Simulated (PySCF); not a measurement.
PySCF was given this input for SeF4 in a square-pyramidal geometry with Se at the apex, not the molecule's seesaw ground-state structure:
```python
from pyscf import gto, scf, dft

mol = gto.M(
    atom='''
Se   -0.00203224    0.00254110    0.35944284
F     0.96817789    1.31904607   -0.34335275
F     1.32333862   -0.96859697   -0.32517209
F    -0.96433922   -1.32384594   -0.33559484
F    -1.31949995    0.96379711   -0.35377550
''',
    basis='cc-pvdz',
    verbose=4,
)

mf = dft.RKS(mol)
mf.xc = 'pbe0'
mf.kernel()
```

Question: What number of basis functions does PBE0/cc-pVDZ in PySCF give?

Answer: 83

Question: Give the total energy at the level PBE0/cc-pVDZ.

Answer: -2800.1789 Eh

Question: Predict the nuclear repulsion energy from PBE0/cc-pVDZ.

Answer: 464.1244 Eh

Question: Predict the HOMO energy from PBE0/cc-pVDZ.

Answer: -10.77 eV

Question: Predict the Mulliken (on the basis functions themselves) charges in atom order from PBE0/cc-pVDZ.

Answer: Se1 1.37, F2 -0.34, F3 -0.34, F4 -0.34, F5 -0.34

Question: What is the computed HOMO-LUMO gap (PBE0/cc-pVDZ)?

Answer: 8.40 eV
